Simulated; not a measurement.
The numbers below are computed, except where a source is named.
Kinetic energies: the exact non-interacting value of the Kohn-Sham orbitals and orbital-free approximations, as 100 (|E| - |E exact|)/|E exact|, negative where the magnitude is too small. Species: Bh [Rn] 5f14 6d5 7s2; No [Rn] 5f14 7s2. Code: a radial shooting solver on a logarithmic mesh with Libxc functionals. Model: non-relativistic Kohn-Sham, exchange-only B88, spin-polarised, spherical densities, point nucleus. Every spin shell is full or empty, so the densities are truly spherical. Functionals are evaluated on that one density, not self-consistently.

| functional | Bh | No |
|---|---|---|
| exact (hartree) | 36734.5 | 32789.9 |
| Thomas-Fermi | -4.19 | -4.26 |
| von Weizsacker | -67.91 | -67.39 |
| TF + vW | +27.90 | +28.35 |
| TF + vW/9 | -0.62 | -0.63 |
| TF + vW/5 | +2.23 | +2.26 |
| LC94 | +0.04 | +0.04 |
| APBEK | +0.06 | +0.06 |
| revAPBEK | +0.17 | +0.18 |
| Perdew 92 | -0.62 | -0.63 |
| Thakkar | -0.85 | -0.84 |
| Pearson | -0.75 | -0.76 |
| LKT | +14.28 | +14.53 |
| PG1 | +11.10 | +11.30 |
| DePristo-Kress | -0.19 | -0.20 |
| Ernzerhof | -0.45 | -0.45 |

Of two timed runs behind this, the shorter took 0.36 s of wall time and the longer 0.38 s, on one thread (processor not recorded).
